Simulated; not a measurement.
A run on CH₃F₂ISn, SMILES `[CH3][Sn]([F])([F])[I]` with other settings.

```yaml
crystal:
  periodic: [false, false, false]
  atoms:
    - {symbol: C, position_ang: [-0.830725, -0.564338, 0.728712]}
    - {symbol: Sn, position_ang: [0.623696, 0.328307, -0.515717]}
    - {symbol: F, position_ang: [2.341511, 0.187152, 0.302584]}
    - {symbol: F, position_ang: [0.833539, -0.709555, -2.102930]}
    - {symbol: I, position_ang: [0.322358, 2.843386, -1.264323]}
    - {symbol: H, position_ang: [-0.889835, -0.003003, 1.659513]}
    - {symbol: H, position_ang: [-0.518009, -1.589791, 0.921477]}
    - {symbol: H, position_ang: [-1.790335, -0.549157, 0.214986]}
basis:
  gaussian: {orbitals: def2-TZVPD, fitting: {mean_field: def2-universal-jkfit}}
hamiltonian: {xc: {name: B3LYP}, dispersion: d3bjatm}
accuracy: high
output: {forces: true}
```

```sh
$ dft run in.yaml --threads 4 --pin off --events-out ev --progress --plain --max-ram 10444MiB
```

Shortened log:

```
Functional definition: B3LYP
719 factors; integrals over basis functions are off by at most 1.6e0 eV
mean field evaluation 1: about -20452.2181 eV, gradient 7.7e1 eV
mean field evaluation 2: about -20429.9043 eV, gradient 1.4e2 eV
mean field evaluation 4: about -20463.0570 eV, gradient 8.4e0 eV
mean field evaluation 8: about -20463.2026 eV, gradient 1.9e-1 eV
mean field evaluation 16: about -20463.2026 eV, gradient 6.1e-5 eV
mean field -20463.20261212 eV, -752.0088255387 hartree, gradient 8.2e-8 eV, S^2 0.000000; 0 other end points of the search recorded, 0 dependent functions left out
reference -20463.20265904 eV, -752.0088272627 hartree; 37, 37 occupied and 222, 222 virtual orbitals, 719 factors
Total energy: -20463.55273388 eV, -752.0216922760 hartree
Atom 0 at    -0.830725    -0.564338     0.728712 Å, force    -0.208190    -0.155498     0.188470 eV/Å
Atom 1 at     0.623696     0.328307    -0.515717 Å, force    -0.213275     0.144735     0.079706 eV/Å
Atom 2 at     2.341511     0.187152     0.302584 Å, force     0.380998    -0.042885     0.183266 eV/Å
Atom 3 at     0.833539    -0.709555    -2.102930 Å, force     0.048657    -0.240532    -0.346887 eV/Å
Atom 4 at     0.322358     2.843386    -1.264323 Å, force    -0.031178     0.276425    -0.083530 eV/Å
Atom 5 at    -0.889835    -0.003003     1.659513 Å, force     0.003038    -0.023423    -0.040400 eV/Å
Atom 6 at    -0.518009    -1.589791     0.921477 Å, force    -0.021612     0.041150    -0.002150 eV/Å
Atom 7 at    -1.790335    -0.549157     0.214986 Å, force     0.041563     0.000027     0.021524 eV/Å
Dipole moment:    -0.690074     0.047044     0.415047 e Å
```

It took 7.5 s on 4 threads of an Arm Neoverse V2 on a shared host, with 0.54 GiB of host memory at the peak.
